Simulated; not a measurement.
Results of a calculation; reference values are marked as such.
Task: Bk, 97 electrons, occupied as [Rn] 5f9 7s2. Code: a radial shooting solver on a logarithmic mesh with Libxc functionals. Model: scalar-relativistic Kohn-Sham, PBE, spin-polarised, spherical densities, finite nucleus; open shells are filled with parallel spins first (spin-orbit coupling, left out, can overturn this in heavy ions); Fermi nuclear charge, rms radius 5.82 fm (estimated from 0.836 A^(1/3) + 0.57 fm); hard spherical wall at 10 bohr. Some entries of the table are withheld. Estimate them.

orbital  occ.  eigenvalue (Ry)  <1/r> (bohr^-1)
1s down     1        -9706.069            135.3
1s up       1        -9706.069            135.3
2s up       1        -1852.648            31.93
2s down     1        -1852.647            31.93
2p up       3        -1509.674            25.86
2p down     3        -1509.673            25.86
3s up       1        -475.6289            11.71
3s down     1        -475.5851            11.71
3p up       3        -381.5698            10.02
3p down     3        -381.5235            10.02
3d up       5        -306.3253            9.236
3d down     5        -306.2889            9.237
4s up       1        -124.8106            5.128
4s down     1        -124.7827            5.128
4p up       3        -94.13789            4.448
4p down     3        -94.11500            4.448
4d up       5        -65.50556            4.016
4d down     5        -65.47999            4.016
4f up       7        -36.00866            3.677
4f down     7        -35.96713            3.677
5s up       1        -28.31061            2.351
5s down     1        -28.17510            2.357
5p up       3        -18.60530            2.010
5p down     3        -18.42941            2.016
5d up       5         -8.99568            1.682
5d down     5         -8.78566            1.687
6s up       1         -4.05975           0.9989
6s down     1         -3.86393           0.9898
6p up       3         -1.79496           0.7719
6p down     3         -1.65526           0.7571
5f up       7         -0.33721            1.102
7s up       1         -0.28952           0.3196
7s down     1         -0.27032           0.3104
5f down     2         -0.13640            1.073
6d up       0         -0.07013           0.3833
7p up       0         -0.03683           0.2306
6d down     0         -0.03609           0.3521
7p down     0         -0.02977           0.2272
6f up       0          0.31679              (1)
6f down     0          0.31821              (2)

Result: 
(1) 6f up <1/r> (bohr^-1): 0.1748
(2) 6f down <1/r> (bohr^-1): 0.1803

The run behind this took 0.46 s on one thread (processor not recorded).
